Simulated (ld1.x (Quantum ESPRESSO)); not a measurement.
**PBE ultrasoft dataset for neptunium, scalar-relativistic all-electron reference.**

| Quantity | Value |
| --- | --- |
| Element | Np |
| Generator | ld1.x (Quantum ESPRESSO) 7.5 |
| Type | ultrasoft |
| Functional | PBE |
| Relativity | scalar-relativistic |
| Frozen core | [Xe] 4f14 5d10 |
| Valence charge | 15 |
| Reference configuration | 5f4 6s2 6p6 6d1 7s2 7p0 |
| Partial waves | 6s (bound): rcut 1.80, rcutus 2.35 bohr; 7s (bound): rcut 1.80, rcutus 2.35 bohr; 6p (bound): rcut 3.05, rcutus 3.35 bohr; 7p (bound, empty): rcut 3.05, rcutus 3.35 bohr; 6d (bound): rcut 1.90, rcutus 2.50 bohr; 6d channel at 0.7 Ry: rcut 1.90, rcutus 2.50 bohr; 5f (bound): rcut 1.30, rcutus 1.60 bohr; 5f channel at 3.25 Ry: rcut 1.30, rcutus 1.60 bohr |
| Local potential | all-electron potential smoothed inside 1.70 bohr (lloc = -1) |
| Core correction | Bessel-smoothed model core, default radius (core density twice the valence density) |
| Augmentation charge | PSQ, radius 1.15 bohr |

All-electron outer shells of the reference configuration (PBE, scalar-relativistic, ld1.x):

| shell | level (eV) | outermost node (bohr) | outermost maximum (bohr) |
| --- | --- | --- | --- |
| 5p | -217.36 | 0.40 | 0.69 |
| 5d | -104.66 | 0.42 | 0.78 |
| 6s | -49.96 | 0.76 | 1.32 |
| 6p | -23.99 | 0.87 | 1.58 |
| 7s | -4.30 | 1.71 | 3.42 |
| 5f | -4.27 | 0.43 | 1.02 |
| 6d | -2.26 | 1.05 | 2.35 |
| 7p | -1.14 | 2.17 | 4.92 |

(1) Does this generation succeed?

Answers

(1) No. ld1.x (Quantum ESPRESSO) 7.5 stopped with "compute_chi: n is too large": near the origin the numerical χ = (ε − T − V_loc)φ did not join its small-r series within 0.05 bohr.

Timing: the calculation behind this lasted 0.2 s of wall time on one thread (processor not recorded).
